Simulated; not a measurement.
`BC(F)F` + `CC(C)N` → `BNC(C)C` + `FCF` at 700 K and 1 bar (ligand exchange at a B–C bond).

Calculated with an electronic-structure code (gas phase, PBE0-D4/def2-TZVP geometries, no zero-point term in ΔE). CCSD(T)/CBS adds triple-zeta CCSD(T) − MP2 to the extrapolated MP2 energy (def2 sets, frozen cores). This one scheme is used for every species. Each species was taken in one conformer, which may not be the lowest.

| species | CCSD(T)/CBS energy (Eh) | H − E (kJ/mol) | S (J/(mol·K)) |
| --- | --- | --- | --- |
| `BC(F)F` | -264.18920 | 162.9 | 365.4 |
| `CC(C)N` | -174.28253 | 389.3 | 410.3 |
| `BNC(C)C` | -199.71335 | 435.9 | 462.6 |
| `FCF` | -238.82660 | 120.2 | 293.9 |

H − E and S are ideal-gas, rigid-rotor, harmonic terms from PBE0-D4/def2-TZVP, for one conformer and one mirror image of each species. 1 Eh = 2625.50 kJ/mol, R = 8.31446 J/(mol·K).

Problem. By hand: ΔE, ΔH, ΔS and ΔG.

Solution. ΔE = (-199.71335) + (-238.82660) − (-264.18920) − (-174.28253) = -0.06822 Eh = -179.1 kJ/mol. Δ(H − E) = 435.9 + 120.2 − 162.9 − 389.3 = 3.9, so ΔH = -175.2 kJ/mol. ΔS = 462.6 + 293.9 − 365.4 − 410.3 = -19.2 J/(mol·K). ΔG = -175.2 − 700 × (-19.2)/1000 = -161.8 kJ/mol.

Problem. By hand: the equilibrium constant, and the temperature at which ΔG would vanish if ΔH and ΔS stayed fixed.

Solution. log₁₀ K = −ΔG/(RT ln 10) = 12.1. ΔG = 0 at ΔH/ΔS = 9125 K, far beyond where these terms or the molecules hold.

ΔH outweighs TΔS. A doubt of 5 kJ/mol in ΔE shifts log₁₀ K by 0.4 here. Other conformers and mirror images would add mixing entropy, several J/(mol·K) or more a flexible species. These are equilibria of isolated gas molecules and say nothing of rates. Largest T1 diagnostic: 0.011 (customary marks: 0.02 for closed shells, 0.045 for open ones).

Wall times of runs on species here (5 to 15 atoms): PBE0-D4/def2-TZVP relaxation (4 runs), 2.4 to 18 s each; PBE0-D4/def2-TZVP vibrational analysis (4 runs), 7 s to 2.9 min each. They ran on 2 to 4 threads of Arm Neoverse V1 or Arm Neoverse V2 (where recorded). Some hosts were shared with other jobs. The program was a development build.
